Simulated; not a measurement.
The numbers below are computed, except where a source is named.
Bh+, configuration [Rn] 5f14 6d4 7s2 (the NIST ground configuration).

Level of theory: scalar-relativistic Kohn-Sham, LDA (Slater exchange, VWN5 correlation), spin-unpolarised, spherical densities, finite nucleus; Fermi nuclear charge, rms radius 5.97 fm (estimated from 0.836 A^(1/3) + 0.57 fm); hard spherical wall at 10 bohr (a radial shooting solver on a logarithmic mesh with Libxc functionals).

Energy parts (eV):
total: -1128182.92
kinetic: 1438245.66
electron-nucleus: -2957149.45
Hartree: 407199.99
exchange-correlation: -16479.13

Orbitals (lengths in bohr, moments of r in powers of bohr; <r^-3> diverges for s and p1/2):
[
 {"orbital": "1s", "occ.": "2", "eigenvalue (eV)": "-169752.2", "<r>": "0.01070", "<r^-3>": "-"},
 {"orbital": "2s", "occ.": "2", "eigenvalue (eV)": "-33802.90", "<r>": "0.04486", "<r^-3>": "-"},
 {"orbital": "2p", "occ.": "6", "eigenvalue (eV)": "-26215.39", "<r>": "0.04412", "<r^-3>": "93170"},
 {"orbital": "3s", "occ.": "2", "eigenvalue (eV)": "-8943.061", "<r>": "0.1166", "<r^-3>": "-"},
 {"orbital": "3p", "occ.": "6", "eigenvalue (eV)": "-6903.523", "<r>": "0.1247", "<r^-3>": "24030"},
 {"orbital": "3d", "occ.": "10", "eigenvalue (eV)": "-5538.221", "<r>": "0.1146", "<r^-3>": "2256"},
 {"orbital": "4s", "occ.": "2", "eigenvalue (eV)": "-2487.437", "<r>": "0.2491", "<r^-3>": "-"},
 {"orbital": "4p", "occ.": "6", "eigenvalue (eV)": "-1825.890", "<r>": "0.2759", "<r^-3>": "6826"},
 {"orbital": "4d", "occ.": "10", "eigenvalue (eV)": "-1306.060", "<r>": "0.2848", "<r^-3>": "600.2"},
 {"orbital": "4f", "occ.": "14", "eigenvalue (eV)": "-804.5420", "<r>": "0.2720", "<r^-3>": "140.4"},
 {"orbital": "5s", "occ.": "2", "eigenvalue (eV)": "-617.6759", "<r>": "0.4962", "<r^-3>": "-"},
 {"orbital": "5p", "occ.": "6", "eigenvalue (eV)": "-399.9767", "<r>": "0.5694", "<r^-3>": "1882"},
 {"orbital": "5d", "occ.": "10", "eigenvalue (eV)": "-215.1606", "<r>": "0.6490", "<r^-3>": "142.7"},
 {"orbital": "6s", "occ.": "2", "eigenvalue (eV)": "-107.4892", "<r>": "1.051", "<r^-3>": "-"},
 {"orbital": "6p", "occ.": "6", "eigenvalue (eV)": "-53.5240", "<r>": "1.325", "<r^-3>": "326.5"},
 {"orbital": "5f", "occ.": "14", "eigenvalue (eV)": "-45.9747", "<r>": "0.8299", "<r^-3>": "21.60"},
 {"orbital": "7s", "occ.": "2", "eigenvalue (eV)": "-15.2244", "<r>": "2.684", "<r^-3>": "-"},
 {"orbital": "6d", "occ.": "4", "eigenvalue (eV)": "-13.2772", "<r>": "2.045", "<r^-3>": "11.99"},
 {"orbital": "7p", "occ.": "0", "eigenvalue (eV)": "-7.1909", "<r>": "3.785", "<r^-3>": "30.45"},
 {"orbital": "7d", "occ.": "0", "eigenvalue (eV)": "-1.4817", "<r>": "5.551", "<r^-3>": "1.562"},
 {"orbital": "6f", "occ.": "0", "eigenvalue (eV)": "0.5447", "<r>": "5.664", "<r^-3>": "0.07006"}
]

The highest occupied level is 6d at -13.277 eV. The pressure on the wall is 0.000470 GPa.

The calculation behind this took 0.36 s of wall time on one thread (processor not recorded).
